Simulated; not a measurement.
Correlation energies from several functionals, in hartree. Species: Cd [Kr] 4d10 5s2; Mo [Kr] 4d5 5s1; Ar3+ [Ne] 3s2 3p3. All-electron calculation, non-relativistic Kohn-Sham, exchange-only LDA, spin-polarised, spherical densities, point nucleus. Program: a radial shooting solver on a logarithmic mesh with Libxc functionals. Every spin shell is full or empty, so the densities are truly spherical. Functionals are evaluated on that one density, not self-consistently.

functional	Cd	Mo	Ar3+
PW92	-4.5479	-3.8107	-1.2290
VWN5	-4.5677	-3.8283	-1.2354
PZ	-4.5461	-3.8036	-1.2224
PBEsol	-2.8675	-2.3647	-0.66288
LYP	-2.4236	-1.9968	-0.62027
P86	-2.8715	-2.3579	-0.64448
PW91	-2.7338	-2.2504	-0.62490
AM05	-4.2319	-3.5382	-1.1147
OP (B88)	-2.3486	-1.9269	-0.59312
revTPSS	-2.5661	-2.1002	-0.58274
r2SCAN	-2.5543	-2.1020	-0.56958
Tao-Mo	-2.4436	-1.9932	-0.51721

Run times: 3 timed runs behind this needed 0.12 to 0.23 s of wall time each, on one thread (processor not recorded).
